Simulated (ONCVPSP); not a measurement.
How hard is this protactinium ONCV potential?

```json
{"Element": "protactinium (Pa)", "Generator": "ONCVPSP 4.0.1", "Type": "optimised norm-conserving Vanderbilt (ONCV)", "Functional": "LDA (Perdew-Wang 92)", "Relativity": "fully relativistic", "Frozen core": "[Xe] 4f14 5d10", "Valence charge": "13", "Reference configuration": "5f2 6s2 6p6 6d1 7s1 (charge +1)", "Partial waves": "6s+7s: rc 2.40 bohr, ncon 3, nbas 7, qcut 5.5 1/bohr, 2 projectors; 6p: rc 1.90 bohr, ncon 3, nbas 7, qcut 4.1 1/bohr, 2 projectors, debl 1.7 Ha; 6d: rc 4.00 bohr, ncon 3, nbas 8, qcut 3.8 1/bohr, 3 projectors, debl 2.5 Ha; 5f: rc 1.65 bohr, ncon 4, nbas 9, qcut 11.1 1/bohr, 2 projectors, debl 2 Ha", "Local potential": "polynomial inside 1.40 bohr (lpopt 4, dvloc0 0 Ha)", "Core correction": "polynomial model core, fcfact 0.6"}
```

Open shells are filled in proportion to 2j + 1.

Q: For each optimised wave give the share of its norm inside rc, the residual kinetic energy above qcut (Ha) and the cutoffs (Ha) for errors of 10, 1, 0.1 and 0.01 mHa per electron.

A:

```csv
wave,norm inside rc,residual KE,10 mHa,1 mHa,0.1 mHa,0.01 mHa
6s,0.954,5.3e-07,7.3,9.8,11.7,13.3
7s,0.096,4.4e-07,6.3,9.3,11.4,13.2
6p j=3/2,0.519,3.1e-03,6.3,17.9,48.5,101.2
p projector 2 j=3/2,0.074,2.6e-03,5.1,10.0,29.0,64.0
6p j=1/2,0.680,2.8e-03,4.2,23.4,56.4,not reached
p projector 2 j=1/2,0.066,2.3e-03,4.2,10.4,30.7,52.0
6d j=5/2,0.806,3.6e-08,3.0,4.1,5.0,5.8
d projector 2 j=5/2,0.196,6.4e-05,4.5,5.6,7.2,16.8
d projector 3 j=5/2,0.154,3.0e-03,7.2,9.1,13.9,27.3
6d j=3/2,0.838,6.5e-08,3.2,4.3,5.1,6.0
d projector 2 j=3/2,0.202,7.9e-05,4.7,5.8,7.5,18.7
d projector 3 j=3/2,0.159,3.8e-03,7.2,8.5,12.0,15.5
5f j=7/2,0.621,9.1e-08,34.6,42.4,48.6,53.6
f projector 2 j=7/2,0.079,2.2e-07,33.2,42.1,49.1,54.6
5f j=5/2,0.645,1.1e-07,35.1,42.8,49.0,53.9
f projector 2 j=5/2,0.078,2.5e-07,33.6,42.4,49.5,54.9
```

The occupied waves need 43 Ha and 56 Ha for 1 and 0.1 mHa. Note: no bound ghost flagged; GHOST(+) flagged for s at 13.6 eV, p3/2 at 96.2 eV, d5/2 at 117.5 eV, p1/2 at 131.2 eV, d3/2 at 162.8 eV.

The ONCVPSP run behind this needed 13 s on one thread (processor not recorded).
